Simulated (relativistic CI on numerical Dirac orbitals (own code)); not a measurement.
**Electric-dipole lines of Rg⁶²⁺**

Calculated at this level of theory: Dirac-Coulomb-Breit CI, orbitals from a KLI potential per configuration, model QED (radiative potential, 1s self-energy scaled to tabulated hydrogen-like ionisation energies up to Z = 110 and extrapolated), unscaled Slater integrals (own radial code, finite nucleus).

Configuration list (outside the closed core [Ar] 3d10): 4s²4p⁶4d¹⁰4f³, 4s²4p⁶4d⁹4f⁴, 4s²4p⁶4d¹⁰4f²5s, 4s²4p⁵4d¹⁰4f⁴, 4s²4p⁶4d¹⁰4f²5p, 4s²4p⁶4d¹⁰4f5s², 4s²4p⁴4d¹⁰4f⁵, 4s4p⁶4d¹⁰4f⁴, 4s²4p⁶4d⁹4f³5s, 4s²4p⁶4d¹⁰4f5s5p, 4s²4p⁶4d¹⁰4f²5d, 4s²4p⁶4d⁹4f²5s², 4s²4p⁶4d⁹4f³5p, 4s²4p⁶4d¹⁰4f5s5d, 4s²4p⁶4d¹⁰4f5p², 4s²4p⁶4d¹⁰4f²5f, 4s²4p⁶4d¹⁰4f²5g, 4p⁶4d¹⁰4f⁵, 4s²4p⁶4d¹⁰4f5p5d, 4s²4p⁵4d¹⁰4f³5s, 4s²4p⁶4d¹⁰4f²6s, 4s²4p⁵4d¹⁰4f²5s², 4s²4p⁶4d¹⁰4f5d², 4s²4p⁶4d¹⁰4f²6p, 4s²4p⁶4d¹⁰4f²6d, 4s²4p⁶4d¹⁰4f²6g, 4s4p⁶4d¹⁰4f²5s², 4s²4p⁶4d¹⁰4f²7s, 4p⁶4d¹⁰4f⁴5s. Levels of other configurations are missing.

```csv
λ vac (Å),Lower,Upper,A (s⁻¹),E lower (Ry),E upper (Ry)
24.525,4s²4p⁶4d¹⁰4f³ ⁴I°9/2 [1],4s²4p⁶4d⁹4f⁴ ⁴H7/2 [255],5.11e+11,0.0000,37.1565
24.993,4s²4p⁶4d¹⁰4f³ ²D°3/2 [2],4s²4p⁶4d⁹4f⁴ ²D3/2 [262],1.91e+12,0.7772,37.2375
25.061,4s²4p⁶4d¹⁰4f³ ²D°3/2 [2],4s²4p⁶4d⁹4f⁴ ²F5/2 [253],9.24e+11,0.7772,37.1388
25.176,4s²4p⁶4d¹⁰4f³ ²D°3/2 [2],4s²4p⁶4d⁹4f⁴ ²F5/2 [249],7.23e+11,0.7772,36.9729
25.239,4s²4p⁶4d¹⁰4f³ ⁴I°11/2 [4],4s²4p⁶4d⁹4f⁴ ²H11/2 [363],1.15e+12,2.9386,39.0444
25.275,4s²4p⁶4d¹⁰4f³ ⁴I°11/2 [4],4s²4p⁶4d⁹4f⁴ ⁴K13/2 [359],6.81e+11,2.9386,38.9933
25.289,4s²4p⁶4d¹⁰4f³ ⁴I°11/2 [4],4s²4p⁶4d⁹4f⁴ ²I13/2 [357],5.43e+11,2.9386,38.9727
25.292,4s²4p⁶4d¹⁰4f³ ²F°5/2 [3],4s²4p⁶4d⁹4f⁴ ⁴F7/2 [267],4.12e+11,1.2823,37.3124
25.333,4s²4p⁶4d¹⁰4f³ ⁴I°9/2 [1],4s²4p⁶4d⁹4f⁴ ⁴K11/2 [174],4.98e+12,0.0000,35.9708
25.345,4s²4p⁶4d¹⁰4f³ ²F°5/2 [3],4s²4p⁶4d⁹4f⁴ ²D3/2 [262],1.74e+12,1.2823,37.2375
25.400,4s²4p⁶4d¹⁰4f³ ²G°9/2 [5],4s²4p⁶4d⁹4f⁴ ²H9/2 [371],1.30e+12,3.3197,39.1966
25.402,4s²4p⁶4d¹⁰4f³ ²F°5/2 [3],4s²4p⁶4d⁹4f⁴ ⁴H7/2 [255],3.30e+12,1.2823,37.1565
25.414,4s²4p⁶4d¹⁰4f³ ²F°5/2 [3],4s²4p⁶4d⁹4f⁴ ²F5/2 [253],1.54e+12,1.2823,37.1388
25.508,4s²4p⁶4d¹⁰4f³ ²G°9/2 [5],4s²4p⁶4d⁹4f⁴ ²H11/2 [363],1.68e+12,3.3197,39.0444
25.523,4s²4p⁶4d¹⁰4f³ ⁴F°5/2 [7],4s²4p⁶4d⁹4f⁴ ⁴G7/2 [383],6.96e+11,3.6351,39.3390
25.532,4s²4p⁶4d¹⁰4f³ ²F°5/2 [3],4s²4p⁶4d⁹4f⁴ ²F5/2 [249],9.18e+11,1.2823,36.9729
25.541,4s²4p⁶4d¹⁰4f³ ⁴I°9/2 [1],4s²4p⁶4d⁹4f⁴ ²H11/2 [157],2.67e+11,0.0000,35.6786
25.542,4s²4p⁶4d¹⁰4f³ ²G°7/2 [8],4s²4p⁶4d⁹4f⁴ ⁴G7/2 [383],1.41e+12,3.6622,39.3390
25.567,4s²4p⁶4d¹⁰4f³ ⁴I°11/2 [4],4s²4p⁶4d⁹4f⁴ ²I11/2 [333],3.31e+11,2.9386,38.5814
25.645,4s²4p⁶4d¹⁰4f³ ²G°7/2 [8],4s²4p⁶4d⁹4f⁴ ²H9/2 [371],1.55e+12,3.6622,39.1966
25.652,4s²4p⁶4d¹⁰4f³ ²K°13/2 [6],4s²4p⁶4d⁹4f⁴ ²L15/2 [369],1.39e+12,3.6071,39.1318
25.715,4s²4p⁶4d¹⁰4f³ ²K°13/2 [6],4s²4p⁶4d⁹4f⁴ ²H11/2 [363],3.52e+11,3.6071,39.0444
25.752,4s²4p⁶4d¹⁰4f³ ²K°13/2 [6],4s²4p⁶4d⁹4f⁴ ⁴K13/2 [359],7.61e+11,3.6071,38.9933
25.767,4s²4p⁶4d¹⁰4f³ ²K°13/2 [6],4s²4p⁶4d⁹4f⁴ ²I13/2 [357],7.14e+11,3.6071,38.9727
25.813,4s²4p⁶4d¹⁰4f³ ⁴I°9/2 [1],4s²4p⁶4d⁹4f⁴ ⁴I9/2 [139],2.65e+12,0.0000,35.3022
25.869,4s²4p⁶4d¹⁰4f³ ²D°3/2 [2],4s²4p⁶4d⁹4f⁴ ⁴G5/2 [176],1.51e+12,0.7772,36.0029
25.886,4s²4p⁶4d¹⁰4f³ ⁴I°11/2 [4],4s²4p⁶4d⁹4f⁴ ²H9/2 [309],3.70e+11,2.9386,38.1412
25.900,4s²4p⁶4d¹⁰4f³ ²L°15/2 [10],4s²4p⁶4d⁹4f⁴ ²L15/2 [369],1.93e+12,3.9474,39.1318
25.963,4s²4p⁶4d¹⁰4f³ ²K°13/2 [6],4s²4p⁶4d⁹4f⁴ ²I11/2 [343],6.31e+11,3.6071,38.7052
25.978,4s²4p⁶4d¹⁰4f³ ²G°9/2 [5],4s²4p⁶4d⁹4f⁴ ⁴H7/2 [323],1.59e+12,3.3197,38.3976
25.981,4s²4p⁶4d¹⁰4f³ ²K°13/2 [6],4s²4p⁶4d⁹4f⁴ ²I13/2 [340],4.12e+11,3.6071,38.6817
26.030,4s²4p⁶4d¹⁰4f³ ²G°7/2 [8],4s²4p⁶4d⁹4f⁴ ⁴F5/2 [339],7.62e+11,3.6622,38.6707
26.048,4s²4p⁶4d¹⁰4f³ ⁴I°11/2 [4],4s²4p⁶4d⁹4f⁴ ⁴G9/2 [298],7.64e+11,2.9386,37.9228
26.055,4s²4p⁶4d¹⁰4f³ ²K°13/2 [6],4s²4p⁶4d⁹4f⁴ ²I11/2 [333],5.29e+11,3.6071,38.5814
26.057,4s²4p⁶4d¹⁰4f³ ⁴I°9/2 [1],4s²4p⁶4d⁹4f⁴ ⁴H7/2 [129],1.67e+12,0.0000,34.9720
26.080,4s²4p⁶4d¹⁰4f³ ²L°15/2 [10],4s²4p⁶4d⁹4f⁴ ²M17/2 [351],2.21e+12,3.9474,38.8881
26.115,4s²4p⁶4d¹⁰4f³ ²G°7/2 [8],4s²4p⁶4d⁹4f⁴ ⁴F5/2 [331],8.99e+11,3.6622,38.5561
26.183,4s²4p⁶4d¹⁰4f³ ²K°13/2 [6],4s²4p⁶4d⁹4f⁴ ²K15/2 [324],3.00e+11,3.6071,38.4111
26.200,4s²4p⁶4d¹⁰4f³ ²D°3/2 [2],4s²4p⁶4d⁹4f⁴ ⁴F3/2 [150],7.63e+11,0.7772,35.5583
26.224,4s²4p⁶4d¹⁰4f³ ⁴I°11/2 [4],4s²4p⁶4d⁹4f⁴ ²I13/2 [288],2.53e+11,2.9386,37.6875
26.246,4s²4p⁶4d¹⁰4f³ ²F°5/2 [3],4s²4p⁶4d⁹4f⁴ ⁴G5/2 [176],5.51e+11,1.2823,36.0029
26.289,4s²4p⁶4d¹⁰4f³ ²K°13/2 [6],4s²4p⁶4d⁹4f⁴ ²K15/2 [317],6.13e+11,3.6071,38.2708
26.321,4s²4p⁶4d¹⁰4f³ ⁴I°11/2 [4],4s²4p⁶4d⁹4f⁴ ²I13/2 [281],1.03e+12,2.9386,37.5595
26.367,4s²4p⁶4d¹⁰4f³ ⁴I°11/2 [4],4s²4p⁶4d⁹4f⁴ ²H11/2 [278],3.91e+11,2.9386,37.4993
26.661,4s²4p⁶4d¹⁰4f³ ²G°9/2 [5],4s²4p⁶4d⁹4f⁴ ²H11/2 [278],2.98e+11,3.3197,37.4993
```

Terms are leading LS components. Brackets give the number of a level in order of energy, since labels repeat. The list gives strong lines, with weight on those to low levels, without lines whose two gauges differ by over a factor of 2.5, among the lowest 400 of 9933 levels, so that lines to higher ones, which can be the strongest, are missing. Levels whose partners in the same complex of configurations lie outside the list can be far off, and so can their lines. Rates are taken at the computed energies, electric ones in the length gauge.

At this charge energies of transitions that change n are usually good to better than 1 %, and those within a shell (Δn = 0) to a few per cent.

LS names give the leading component of a level, which can be under half, so a name can repeat, a term be missing and a line seem to break the LS rules.

Run time: the run behind this needed 27 s of wall time on one thread (processor not recorded).
